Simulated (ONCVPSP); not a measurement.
**radium (Ra), ONCV: configuration errors across variants**

ONCVPSP 4.0.1 input, shortened (lines: element, Z, core and valence counts, functional; n l f; lmax; l rc ep ncon nbas qcut; lloc lpopt rc5 dvloc0; l nproj debl; icmod fcfact rcfact), PW91, fully relativistic:

```
  Ra 88.00   13    3  -109134      upf
    1    0    2.00
    2    0    2.00
    2    1    6.00
    3    0    2.00
    3    1    6.00
    3    2   10.00
    4    0    2.00
    4    1    6.00
    4    2   10.00
    4    3   14.00
    5    0    2.00
    5    1    6.00
    5    2   10.00
    6    0    2.00
    6    1    6.00
    7    0    1.00
    2
    0    3.10    0.00    4    9    3.80
    1    3.30    0.00    3    7    4.60
    2    3.00    0.04    4    8    2.90
    4    4    2.55   -1.00
    0    2    2.70
    1    2    2.10
    2    2    3.00
    0    0.00    0.00
```

Open shells are filled in proportion to 2j + 1.

In the d channel the program set the typed energies aside and used 0.050, 3.050 Ha (j = l + 1/2; the other j can differ).

All-electron excitation energies from the reference (eV): (1) 6s2 6p6 7s2 -5.475; (2) 6s2 6p6 7s0 10.172; (3) 6s2 6p6 7s1.5 -3.288; (4) 6s2 6p6 7s0 7p1 3.006.

Errors AE − PS in meV (a dash: test not solved or not reliable):

```csv
change,(1),(2),(3),(4),bound ghosts,GHOST(+) flags above zero
base,0.0,+0.9,0.0,+8.7,none,none
s: qcut 2.5; p: qcut 3; d: qcut 1.9,-0.1,-0.3,-0.1,+8.9,none,none
s: qcut 2.9; p: qcut 3.5; d: qcut 2.2,0.0,+0.8,0.0,+13,none,none
s: qcut 3.7; p: qcut 4.5; d: qcut 2.8,0.0,+0.9,0.0,+9.6,none,none
s: qcut 4.1; p: qcut 4.9; d: qcut 3.1,0.0,+0.8,0.0,+6.7,none,none
s: qcut 4.5; p: qcut 5.4; d: qcut 3.4,0.0,+0.7,0.0,+5.0,none,none
s: qcut 4.7; p: qcut 5.7; d: qcut 3.6,0.0,+0.7,0.0,+4.4,none,none
s: qcut 5.2; p: qcut 6.3; d: qcut 4,0.0,+0.8,0.0,+4.4,none,none
s: qcut 5.5; p: qcut 6.6; d: qcut 4.2,+0.1,+0.9,0.0,+4.5,none,none
```

(1) Give the same row for: s: qcut 3.3; p: qcut 3.9; d: qcut 2.5.

Answers

(1) +0.1, +1.1, 0.0, +14; bound ghosts: none; GHOST(+) flags above zero: none.

Timing: 10 timed runs behind this took 7.1 to 7.5 s of wall time each (median 7.3 s), on one thread (processor not recorded).
